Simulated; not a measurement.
Isoelectronic series with 15 electrons, each ion in its NIST ground configuration. Calculated with a radial shooting solver on a logarithmic mesh with Libxc functionals: Dirac Kohn-Sham, BLYP, spin-unpolarised, spherical densities, finite nucleus; open shells fill j = l - 1/2 first; Fermi nuclear charge, rms radius of each element as measured or else 0.836 A^(1/3) + 0.57 fm. Total energies (hartree) and orbital eigenvalues (Ry) (* marks an orbital that is empty in some or all of the ions):

ion    configuration  E (hartree)     3d5/2*     3d3/2*      3p3/2      3p1/2
Ho52+   [Ne] 3s2 3p3   -9864.5542  -330.3607  -334.3743  -349.2725  -366.0234
Re60+   [Ne] 3s2 3p3  -12688.6625  -435.0441  -441.7928  -458.9951  -487.5944
Bi68+   [Ne] 3s2 3p3  -15970.0796  -554.1966  -564.9100  -584.4972  -631.1649
Pa76+   [Ne] 3s2 3p3  -19772.3382  -687.9000  -704.1526  -726.2145  -799.8831
Es84+   [Ne] 3s2 3p3  -24185.1370  -836.2403  -860.0064  -884.6393  -998.2526
Bh92+   [Ne] 3s2 3p3  -29339.3604  -999.3016  -1033.015  -1060.317  -1233.017

Timing: 6 timed runs behind this needed 0.14 to 0.16 s of wall time each (median 0.15 s), on one thread (processor not recorded).
